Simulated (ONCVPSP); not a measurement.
**Building the ONCV potential for Al (Z = 13) (LDA (Perdew-Wang 92), scalar-relativistic).**

The input file (ONCVPSP 4.0.1):

```
# ATOM AND REFERENCE CONFIGURATION
# atsym  z   nc   nv     iexc    psfile
  Al 13.00    3    2  -001012      upf
#
#   n    l    f
    1    0    2.00
    2    0    2.00
    2    1    6.00
    3    0    2.00
    3    1    1.00
#
# PSEUDOPOTENTIAL AND OPTIMIZATION
# lmax
    2
#
#   l,   rc,      ep,       ncon, nbas, qcut
    0    1.75    0.00    4    8    3.50
    1    1.80    0.00    4    7    5.30
    2    1.55    0.07    5    8    6.40
#
# LOCAL POTENTIAL
# lloc, lpopt,  rc(5),   dvloc0
    4    2    1.40    2.00
#
# VANDERBILT-KLEINMAN-BYLANDER PROJECTORs
# l, nproj, debl
    0    2    1.20
    1    2    1.50
    2    2    0.90
#
# MODEL CORE CHARGE
# icmod, fcfact, rcfact
    2    0.20    0.75
#
# LOG DERIVATIVE ANALYSIS
# epsh1, epsh2, depsh
   -2.00    5.00    0.02
#
# OUTPUT GRID
# rlmax, drl
    6.00    0.01
#
# TEST CONFIGURATIONS
# ncnf
    4
# nvcnf
#   n    l    f
    2
    3    0    2.00
    3    1    0.00
#
    2
    3    0    1.00
    3    1    0.00
#
    2
    3    0    2.00
    3    1    0.50
#
    2
    3    0    1.00
    3    1    2.00
#
```

Command:

```bash
oncvpsp.x < Al.dat > Al.out
```

The program printed (shortened: citation, most of the input echo, consistency checks and plot data are left out):

```
ONCVPSP  (Optimized Norm-Conservinng Vanderbilt PSeudopotential)
scalar-relativistic version 4.0.1

#   n    l    f        energy (Ha)
    1    0    2.00    -5.5281940E+01
    2    0    2.00    -3.9508576E+00
    2    1    6.00    -2.5622893E+00
    3    0    2.00    -2.8775247E-01
    3    1    1.00    -1.0230788E-01

Reference configufation results
  iterations    24
  all-electron total energy (Ha)   -2.41766020D+02

Begin loop to  construct optimized pseudo wave functions
and semi-local pseudopoentials for all angular momenta

   Wellstate for l =  0  n =  4
     eigenvalue =   0.9122
     asymptotic potential =   1.4122
     half-point radius =  3.5082

Calculating optimized projector #   1

 for l=   0

    Fraction of norm inside rc  0.218808
    Optimizing pswf for qcut=   3.49 a_B^-1,  ecut=   6.10 Ha
    Residual kinetic energy error=  6.11D-04 Ha

    Energy error per electron        Cutoff
         Ha          eV             Ha
         0.01000     0.27211        3.48
         0.00100     0.02721        5.65
         0.00010     0.00272       12.55
         0.00001     0.00027       37.96

Calculating optimized projector #   2

 for l=   0

    Fraction of norm inside rc  0.199533
    Optimizing pswf for qcut=   3.49 a_B^-1,  ecut=   6.10 Ha
    Residual kinetic energy error=  4.58D-03 Ha

    Energy error per electron        Cutoff
         Ha          eV             Ha
         0.01000     0.27211        5.24
         0.00100     0.02721       37.91
         0.00010     0.00272       74.17
         0.00001     0.00027       86.59

   Wellstate for l =  1  n =  4
     eigenvalue =   1.3977
     asymptotic potential =   1.8977
     half-point radius =  3.2411

Calculating optimized projector #   1

 for l=   1

    Fraction of norm inside rc  0.107492
    Optimizing pswf for qcut=   5.29 a_B^-1,  ecut=  14.02 Ha
    Residual kinetic energy error=  7.13D-05 Ha

    Energy error per electron        Cutoff
         Ha          eV             Ha
         0.01000     0.27211        1.31
         0.00100     0.02721        2.46
         0.00010     0.00272       13.06
         0.00001     0.00027       41.08

Calculating optimized projector #   2

 for l=   1

    Fraction of norm inside rc  0.249230
    Optimizing pswf for qcut=   5.29 a_B^-1,  ecut=  14.02 Ha
    Residual kinetic energy error=  2.07D-02 Ha

    Energy error per electron        Cutoff
         Ha          eV             Ha
         0.01000     0.27211       18.97
         0.00100     0.02721       57.40
         0.00010     0.00272       66.89
         0.00001     0.00027       90.43

   Wellstate for l =  2  n =  3
     eigenvalue =   0.0700
     asymptotic potential =   0.5700
     half-point radius = 15.3343

   Wellstate for l =  2  n =  4
     eigenvalue =   0.9700
     asymptotic potential =   1.4700
     half-point radius =  4.6303

Calculating optimized projector #   1

 for l=   2

    Fraction of norm inside rc  0.007218
    Optimizing pswf for qcut=   6.39 a_B^-1,  ecut=  20.42 Ha
    Residual kinetic energy error=  1.35D-05 Ha

    Energy error per electron        Cutoff
         Ha          eV             Ha
         0.01000     0.27211        1.55
         0.00100     0.02721        6.36
         0.00010     0.00272       14.12
         0.00001     0.00027       21.74

Calculating optimized projector #   2

 for l=   2

    Fraction of norm inside rc  0.139873
    Optimizing pswf for qcut=   6.39 a_B^-1,  ecut=  20.42 Ha
    Residual kinetic energy error=  6.20D-04 Ha

    Energy error per electron        Cutoff
         Ha          eV             Ha
         0.01000     0.27211       11.44
         0.00100     0.02721       19.04
         0.00010     0.00272       26.02
         0.00001     0.00027       53.71

Construct Vanderbilt / Kleinmman-Bylander projectors

B matrix Hermiticity error, ll=   0
   1   2    4.5135E-05

  Orthonormal projector coefficients  6.5499E+00  9.8036E-01

B matrix Hermiticity error, ll=   1
   1   2    4.4138E-05

  Orthonormal projector coefficients  1.7561E+02  6.3970E-01

B matrix Hermiticity error, ll=   2
   1   2    3.0287E-06

  Orthonormal projector coefficients -7.9231E+00 -2.4854E+00

Model core correction analysis
  based on d2Exc/dn_idn_j

d2excae - all-electron derivatives

   -3.505743D-02   -2.673435D-02
   -2.673433D-02   -2.768781D-02

d2excps - pseudofunction derivatives with no core correction

   -4.069853D-02   -2.931184D-02
   -2.931464D-02   -2.885772D-02

rms 2nd derivative error    3.409258E-03

amplitude prefactor, scale prefactor
    9.6396    1.1705

d2excps - pseudofunction derivatives with core correction

   -3.614720D-02   -2.729664D-02
   -2.729683D-02   -2.795835D-02

rms 2nd derivative error    6.880009E-04

Pseudoatom total energy   -1.968716

Diagnostic tests using Vanderbilt-Kleinman-Bylander pseudopotentials
  1 or more projectors used as specified by nproj input data

   l    rcore       rmatch      e in        delta e   norm test  slope test

   0   1.7506772   1.8038316  -0.2877525  -0.0000004   1.0000172   1.0000095
   0   1.7506772   1.8038316   0.9122475   0.0000049   1.0001104   1.0001104

   1   1.8038316   1.8585998  -0.1023079   0.0000012   1.0000166   1.0000132
   1   1.8038316   1.8585998   1.3976921   0.0000062   1.0001069   1.0001069

   2   1.5532683   1.6004289   0.0700000   0.0000086   1.0000391   1.0000391
   2   1.5532683   1.6004289   0.9700000   0.0000149   1.0000651   1.0000651

 Testing for bound ghosts
   n   l    E NL Schr. Eq   E Basis Diag.   E Cutoff

   1   0       -0.287753       -0.271121     84.81

   2   1       -0.102307       -0.056632     67.49

 Testing for highly-localized positive-energy ghosts
       l    <radius>/rc     E Basis Diag.   E Cutoff

       1        0.666514       23.208421     67.49  WARNING - GHOST(+)

       1        0.607271      205.868097     67.49  WARNING - GHOST(+)

Test configuration 0

   n   l     f        eae           eps        diff
   1   0  2.0000  -55.28193956
   2   0  2.0000   -3.95085762
   2   1  6.0000   -2.56228932
   3   0  2.0000   -0.28775247   -0.28775289   -4.23D-07
   3   1  1.0000   -0.10230788   -0.10230664    1.24D-06

    Total energies and differences
      AE_ref= -2.41766020D+02  AE_tst= -2.41766020D+02  dif=  0.00D+00
      PS_ref= -1.96871617D+00  PS_tst= -1.96871617D+00  dif=  4.44D-16
      PSP excitation error= -4.44D-16

Test configuration 1

   n   l     f        eae           eps        diff
   1   0  2.0000  -55.59509056
   2   0  2.0000   -4.25826699
   2   1  6.0000   -2.87010140
   3   0  2.0000   -0.54817653   -0.54798013    1.96D-04

    Total energies and differences
      AE_ref= -2.41766020D+02  AE_tst= -2.41551372D+02  dif=  2.15D-01
      PS_ref= -1.96871617D+00  PS_tst= -1.75410788D+00  dif=  2.15D-01
      PSP excitation error=  3.96D-05

Test configuration 2

   n   l     f        eae           eps        diff
   1   0  2.0000  -56.06049498
   2   0  2.0000   -4.70961759
   2   1  6.0000   -3.32137754
   3   0  1.0000   -0.87938017   -0.87833374    1.05D-03

    Total energies and differences
      AE_ref= -2.41766020D+02  AE_tst= -2.40839522D+02  dif=  9.26D-01
      PS_ref= -1.96871617D+00  PS_tst= -1.04279397D+00  dif=  9.26D-01
      PSP excitation error=  5.76D-04

Test configuration 3

   n   l     f        eae           eps        diff
   1   0  2.0000  -55.42529014
   2   0  2.0000   -4.09222798
   2   1  6.0000   -2.70381688
   3   0  2.0000   -0.41075087   -0.41069687    5.40D-05
   3   1  0.5000   -0.21235058   -0.21231531    3.53D-05

    Total energies and differences
      AE_ref= -2.41766020D+02  AE_tst= -2.41688028D+02  dif=  7.80D-02
      PS_ref= -1.96871617D+00  PS_tst= -1.89072773D+00  dif=  7.80D-02
      PSP excitation error=  3.71D-06

Test configuration 4

   n   l     f        eae           eps        diff
   1   0  2.0000  -55.34897555
   2   0  2.0000   -4.01642083
   2   1  6.0000   -2.62730943
   3   0  1.0000   -0.31838364   -0.31833509    4.85D-05
   3   1  2.0000   -0.12515740   -0.12512550    3.19D-05

    Total energies and differences
      AE_ref= -2.41766020D+02  AE_tst= -2.41576580D+02  dif=  1.89D-01
      PS_ref= -1.96871617D+00  PS_tst= -1.77927938D+00  dif=  1.89D-01
      PSP excitation error=  3.48D-06
```

The run took about 3 s on one core of a shared server CPU.
